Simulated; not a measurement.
Reactions of CH₉AlOSi₂, SMILES `C[SiH]([AlH2])O[SiH3]`.

Calculated with an electronic-structure code (gas phase, PBE0-D4/def2-TZVP geometries, no zero-point term in ΔE). CBS: MP2 limit from def2 TZ/QZ plus the TZ coupled-cluster correction, frozen cores. This one scheme is used for every species. Functionals use def2-TZVPP. B3LYP here is the variant with VWN-RPA as its local correlation; programs differ in this. def2 core potentials past Kr. For Ge, Te outer-core shells are correlated without core-valence functions, which leaves a few kJ/mol of doubt a bond. Scalar relativity is left out up to krypton. One conformer a species, not always the lowest. Close contacts that the SMILES don't draw, and that count in the energies: S···Al 2.50 Å in `[AlH2][O]CS[SiH3]`; H···Al 2.00 Å in `C[SiH]([AlH2])N[SiH3]`; Al···Te 2.86 Å in `O=C[Te][SiH2][AlH2]`.

| reaction | ωB97X-V (kcal/mol) | B3LYP-D4 (kcal/mol) | PBE0-D4 (kcal/mol) | CCSD(T)/CBS(def2) (kcal/mol) |
| --- | --- | --- | --- | --- |
| `C[SiH]([AlH2])O[SiH3]` + `OCS[SiH3]` → `[AlH2][O]CS[SiH3]` + `C[SiH2]O[SiH3]` | -41.9 | -42.0 | -40.0 | -42.6 |
| `C[SiH]([AlH2])O[SiH3]` + H₂ → `C[SiH2]O[SiH3]` + `[AlH3]` | -8.4 | -7.6 | -5.5 | -7.7 |
| `C[SiH]([AlH2])O[SiH3]` + `N[SiH3]` → `C[SiH]([AlH2])N[SiH3]` + `O[SiH3]` | 7.6 | 8.4 | 5.2 | 7.1 |
| `C[SiH]([AlH2])O[SiH3]` → `C[SiH2][AlH][O][SiH3]` | -16.2 | -16.5 | -16.6 | -16.6 |
| `C[SiH]([AlH2])O[SiH3]` + SiH₄ → `[AlH2][SiH]([SiH3])O[SiH3]` + CH₄ | -1.6 | -2.6 | -4.1 | -1.7 |
| `C[SiH]([AlH2])O[SiH3]` + `CSS[SiH3]` → `C[SiH2]SSC` + `[AlH2][SiH2]O[SiH3]` | -1.2 | -1.1 | -1.2 | -1.2 |
| `C[SiH]([AlH2])O[SiH3]` + `[AlH2][CH](S)[GeH3]` → `C[SiH](S)O[SiH3]` + `[AlH2][CH]([AlH2])[GeH3]` | -42.0 | -41.5 | -41.4 | -43.4 |
| `C[SiH]([AlH2])O[SiH3]` + `O=C[Te][SiH3]` → `O=C[Te][SiH2][AlH2]` + `C[SiH2]O[SiH3]` | -9.8 | -9.6 | -12.0 | -12.0 |
| `C[SiH]([AlH2])O[SiH3]` → `[AlH2][O][SiH3]` + `C[SiH]` | 42.4 | 38.8 | 44.4 | 39.7 |
| `C[SiH]([AlH2])O[SiH3]` + HCl → `C[SiH]([AlH2])Cl` + `O[SiH3]` | 0.2 | 1.2 | -1.1 | 0.5 |

Largest T1 diagnostic: 0.016, for `O=C[Te][SiH3]`.

Wall-clock times of runs on species here (2 to 15 atoms): PBE0-D4/def2-TZVPP single point (25 runs), 0.05 to 8.5 s each on 2 to 4 threads, plus one NVIDIA H100 GPU for 2 of the runs; CCSD(T)/def2-TZVPP single point (25 runs), 0.1 s to 13 min each on 2 to 4 threads, plus one NVIDIA H100 GPU for 3 of the runs. They ran on various AMD EPYC, Arm Neoverse and Intel Xeon processors (where recorded). Some hosts and some GPUs were shared, and the program was a development build.
